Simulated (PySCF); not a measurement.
**Polarisability of [Nb(CO)6]-**

Species: [Nb(CO)6]-, C6NbO6 (charge -1 and singlet state).
Cartesian coordinates in Å at the PBE0-D3(BJ)/def2-SVP level; atoms count from 1:
```xyz
13
C6NbO6 angstrom
Nb     0.0029   -0.0042    0.0019
C     -0.0158   -0.0162    2.1211
O     -0.0295   -0.0228    3.2770
C      0.0176    0.0102   -2.1174
O      0.0265    0.0194   -3.2733
C      2.1220   -0.0040    0.0163
O      3.2779   -0.0033    0.0250
C     -2.1166   -0.0063   -0.0186
O     -3.2724   -0.0090   -0.0338
C      0.0004    2.1153    0.0162
O     -0.0019    3.2712    0.0244
C      0.0075   -2.1233   -0.0068
O      0.0122   -3.2792   -0.0096
```

Level: B3LYP/def2-SVPD (PySCF), static field, nuclei fixed, core orbitals frozen in the response. The polarisability tensor in these axes (au):

```
x   173.10  -0.10   0.03
y    -0.10 173.11  -0.09
z     0.03  -0.09 173.11
```

**Question.** What are the eigenvalues, a third of the trace, and Δα (Δα² = ½Σ(αi − αj)² over the three pairs)?

**Answer.** Principal values 172.99, 173.07 and 173.25 au; mean 173.11 au = 25.65 Å³ = 28.54 × 10⁻⁴⁰ C²·m²/J; Δα = 0.24 au (0 % of the mean). Point group Oh makes the tensor isotropic, so any spread comes from the grid or from a geometry that is symmetric only within 0.08 Å.

**Question.** In TDDFT the mean static polarisability is Σ f/ω² over all singlet excitations (ω in hartree). How much of it do the 10 lowest give? Their energies (eV) and oscillator strengths: 2.69, 0.0000; 2.69, 0.0000; 2.79, 0.0000; 2.79, 0.0000; 2.79, 0.0000; 2.86, 0.0000; 3.12, 0.0143; 3.12, 0.0143; 3.13, 0.0142; 3.30, 0.0000.

**Answer.** They add up to 3.24 au, 1.9 % of the 173.11 au; the largest single term is 1.09 au, from the state at 3.12 eV. Terms in order: 0.00, 0.00, 0.00, 0.00, 0.00, 0.00, 1.09, 1.08, 1.08, 0.00 au. Higher excitations give the rest. The strengths listed sum to 0.043.

Geometry: PBE0-D3(BJ)/def2-SVP; no solvent, vibrations or thermal averaging. Atoms past krypton carry effective core potentials; spin–orbit coupling is left out.

The TDDFT B3LYP/def2-SVPD run behind this (13 atoms in its input) needed 3.3 min on one thread of AMD EPYC, with a peak memory of 1.5 GiB. The host was shared, so the time is rough.
